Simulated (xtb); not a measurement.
xtb input (GFN1-xTB):

```bash
xtb mol.xyz --gfn 1 --sp --chrg 0 --uhf 0
```
mol.xyz:
```
3

Si    -0.87920555    -0.78195471     1.06171613
H     -1.89911641    -1.21899959     0.01694135
Br     0.40594269     0.34761045    -0.42517049
```

Output:

```
           -------------------------------------------------
          |                Calculation Setup                |
           -------------------------------------------------

           -------------------------------------------------
          |                 G F N 1 - x T B                 |
           -------------------------------------------------

        Reference                      10.1021/acs.jctc.7b00118
      * Hamiltonian:
        H0-scaling (s, p, d)           1.850000    2.250000    2.000000
        zeta-weighting                 0.000000
      * Dispersion:
        s8                             2.400000
        a1                             0.630000
        a2                             5.000000
        s9                             0.000000
      * Repulsion:
        kExp                           1.500000
        rExp                           1.000000
      * Coulomb:
        alpha                          2.000000
        third order                    atomic
        anisotropic                    false
      * Halogen bond correction:
        rad-scale                      1.300000
        damping                        0.440000

          ...................................................
          :                      SETUP                      :
          :.................................................:
          :  # basis functions                  22          :
          :  # atomic orbitals                  20          :
          :  # shells                            8          :
          :  # electrons                        12          :
          :  # halogen bonds                     0          :
          :  max. iterations                   250          :
          :  Hamiltonian                  GFN1-xTB          :
          :  restarted?                      false          :
          :  GBSA solvation                  false          :
          :  PC potential                    false          :
          :  electronic temp.          300.0000000     K    :
          :  accuracy                    1.0000000          :
          :  -> integral cutoff          0.2500000E+02      :
          :  -> integral neglect         0.1000000E-07      :
          :  -> SCF convergence          0.1000000E-05 Eh   :
          :  -> wf. convergence          0.2000000E-04 e    :
          :  Broyden damping             0.4000000          :
          :  net charge                          0          :
          :  unpaired electrons                  0          :
          ...................................................

 iter      E             dE          RMSdq      gap      omega  full diag
   1     -6.1246907 -0.612469E+01  0.554E+00    2.42       0.0  T
   2     -6.1931783 -0.684876E-01  0.448E+00    2.72       1.0  T
   3     -6.2615797 -0.684013E-01  0.194E+00    2.75       1.0  T
   4     -6.2614571  0.122611E-03  0.769E-01    2.58       1.0  T
   5     -6.2641447 -0.268766E-02  0.238E-01    2.64       1.0  T
   6     -6.2643212 -0.176510E-03  0.514E-02    2.63       1.1  T
   7     -6.2643277 -0.648546E-05  0.158E-02    2.63       3.7  T
   8     -6.2643283 -0.560124E-06  0.137E-03    2.63      42.0  T
   9     -6.2643283 -0.432521E-08  0.776E-04    2.63      74.4  T
  10     -6.2643283 -0.223130E-08  0.124E-05    2.63    4674.3  T
  11     -6.2643283 -0.486722E-12  0.487E-07    2.63  100000.0  T

   *** convergence criteria satisfied after 11 iterations ***

         #    Occupation            Energy/Eh            Energy/eV
      -------------------------------------------------------------
         1        2.0000           -0.6825438             -18.5730
         2        2.0000           -0.5523258             -15.0296
         3        2.0000           -0.4420915             -12.0299
         4        2.0000           -0.4289228             -11.6716
         5        2.0000           -0.4230076             -11.5106
         6        2.0000           -0.3602736              -9.8035 (HOMO)
         7                         -0.2636392              -7.1740 (LUMO)
         8                         -0.1980686              -5.3897
         9                         -0.1485694              -4.0428
        10                         -0.0941832              -2.5629
        11                         -0.0847046              -2.3049
       ...                                ...                  ...
        20                          1.0004019              27.2223
      -------------------------------------------------------------
                  HL-Gap            0.0966344 Eh            2.6296 eV
             Fermi-level           -0.3119564 Eh           -8.4888 eV

 SCC (total)                   0 d,  0 h,  0 min,  0.005 sec
 SCC setup                      ...        0 min,  0.000 sec (  2.203%)
 Dispersion                     ...        0 min,  0.000 sec (  1.130%)
 classical contributions        ...        0 min,  0.000 sec (  0.680%)
 integral evaluation            ...        0 min,  0.001 sec ( 19.664%)
 iterations                     ...        0 min,  0.002 sec ( 34.250%)
 molecular gradient             ...        0 min,  0.002 sec ( 35.923%)
 printout                       ...        0 min,  0.000 sec (  5.744%)

         :::::::::::::::::::::::::::::::::::::::::::::::::::::
         ::                     SUMMARY                     ::
         :::::::::::::::::::::::::::::::::::::::::::::::::::::
         :: total energy              -6.246531032314 Eh    ::
         :: gradient norm              0.009697733005 Eh/a0 ::
         :: HOMO-LUMO gap              2.629556184899 eV    ::
         ::.................................................::
         :: SCC energy                -6.264328294424 Eh    ::
         :: -> electrostatic           0.005259225060 Eh    ::
         :: repulsion energy           0.018520974236 Eh    ::
         :: dispersion energy         -0.000723712127 Eh    ::
         :: halogen bond corr.         0.000000000000 Eh    ::
         :: add. restraining           0.000000000000 Eh    ::
         :: total charge               0.000000000000 e     ::
         :::::::::::::::::::::::::::::::::::::::::::::::::::::

           -------------------------------------------------
          |                Property Printout                |
           -------------------------------------------------

    * Orbital Energies and Occupations

         #    Occupation            Energy/Eh            Energy/eV
      -------------------------------------------------------------
         1        2.0000           -0.6825438             -18.5730
         2        2.0000           -0.5523258             -15.0296
         3        2.0000           -0.4420915             -12.0299
         4        2.0000           -0.4289228             -11.6716
         5        2.0000           -0.4230076             -11.5106
         6        2.0000           -0.3602736              -9.8035 (HOMO)
         7                         -0.2636392              -7.1740 (LUMO)
         8                         -0.1980686              -5.3897
         9                         -0.1485694              -4.0428
        10                         -0.0941832              -2.5629
        11                         -0.0847046              -2.3049
        12                         -0.0832325              -2.2649
        13                         -0.0600268              -1.6334
        14                         -0.0425365              -1.1575
        15                         -0.0343274              -0.9341
        16                          0.0023060               0.0627
        17                          0.1539985               4.1905
       ...                                ...                  ...
Note: The following floating-point exceptions are signalling: IEEE_DENORMAL
normal termination of xtb
        20                          1.0004019              27.2223
      -------------------------------------------------------------
                  HL-Gap            0.0966344 Eh            2.6296 eV
             Fermi-level           -0.3119564 Eh           -8.4888 eV

  Mulliken/CM5 charges         n(s)   n(p)   n(d)
     1Si    0.23970  0.11442   1.734  1.593  0.433
     2H    -0.12519 -0.05162   1.125  0.000  0.000
     3Br   -0.11451 -0.06280   1.916  5.181  0.017

Wiberg/Mayer (AO) data.
largest (>0.10) Wiberg bond orders for each atom

 ---------------------------------------------------------------------------
     #   Z sym  total        # sym  WBO       # sym  WBO       # sym  WBO
 ---------------------------------------------------------------------------
     1  14 Si   2.509 --     3 Br   1.506     2 H    1.004
     2   1 H    1.018 --     1 Si   1.004
     3  35 Br   1.520 --     1 Si   1.506
 ---------------------------------------------------------------------------

Topologies differ in total number of bonds
Writing topology from bond orders to xtbtopo.mol

 dipole moment from electron density (au)
     X       Y       Z
  -0.4360  -0.4127   0.6473  total (Debye):    2.244

           -------------------------------------------------
          | TOTAL ENERGY               -6.246531032314 Eh   |
          | GRADIENT NORM               0.009697733005 Eh/α |
          | HOMO-LUMO GAP               2.629556184899 eV   |
           -------------------------------------------------

------------------------------------------------------------------------
------------------------------------------------------------------------
 total:
 SCF:
```
